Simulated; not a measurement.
Values are calculated unless marked as measured or tabulated.
Species: Ge2+. Configuration: [Ar] 3d10 4s2.

Level of theory: scalar-relativistic Kohn-Sham, BP86, spin-polarised, spherical densities, finite nucleus; Fermi nuclear charge, rms radius 4.0742 fm (a radial shooting solver on a logarithmic mesh with Libxc functionals).

Energy parts (hartree):
part                       energy
total                 -2098.56386
kinetic                2136.59207
electron-nucleus      -5035.29049
Hartree                 879.74364
exchange-correlation    -79.60908

Orbitals (lengths in bohr, moments of r in powers of bohr; r(90%) holds 90 % of the orbital's charge):
orbital  occ.  eigenvalue (hartree)  r(90%)      <r>
1s          2             -403.6734  0.0840  0.04699
2s          2             -51.16628   0.325   0.2100
2p          6             -44.80562   0.300   0.1837
3s          2              -6.92926   0.934   0.6241
3p          6              -4.98677   0.995   0.6469
3d         10              -1.81350    1.24   0.7318
4s          2              -1.08300    2.86    1.935
4p          0              -0.73360    3.45    2.310

The highest occupied level is 4s at -29.470 eV. Summed over all electrons, <r^2> = 19.56 bohr^2, which gives a Langevin (diamagnetic) susceptibility term of -15.5 x 10^-6 cm^3/mol. The electron density at the nucleus is 3.212e+04 e/bohr^3 (large components only).

Cost: the calculation behind this needed 0.14 s of wall time on one thread (processor not recorded).
